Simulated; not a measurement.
The gradient vanishes at this geometry of GeCH2.

```xyz
4

Ge     0.0000     0.0000    -0.7212
C      0.0000     0.0000     0.9298
H      0.0000     0.0000    -2.2156
H      0.0000     0.0000     2.0070
```
Charge 0, spin multiplicity 1.

Q: Is this stationary point a minimum or a saddle point for PBE-D3(BJ)/def2-TZVP, restricted as run? Give the evidence from the Hessian.

A: Saddle of order 2, 516i, 516i cm⁻¹. Harmonic wavenumbers (cm⁻¹): 516i, 516i, 585, 585, 1093, 2292, 3309. The lowest imaginary mode moves mainly H3, H4. Stepping along it and relaxing lowers the energy by 7.95 kcal/mol: the network is kept, and the end is a trans-bent chain H–Ge–C–H, SMILES [CH]#[GeH] (that point against this one: C–Ge 1.72 against 1.65 Å; Ge–H 1.54 against 1.49 Å; sorted bond angles differing by up to 51°), and the point group is then Cs (minimum). The finite-difference Hessian keeps the D3 coordination weights fixed. Another start of this set ends 45.4 kcal/mol lower than the final point ([CH2]=[Ge]; C2v).
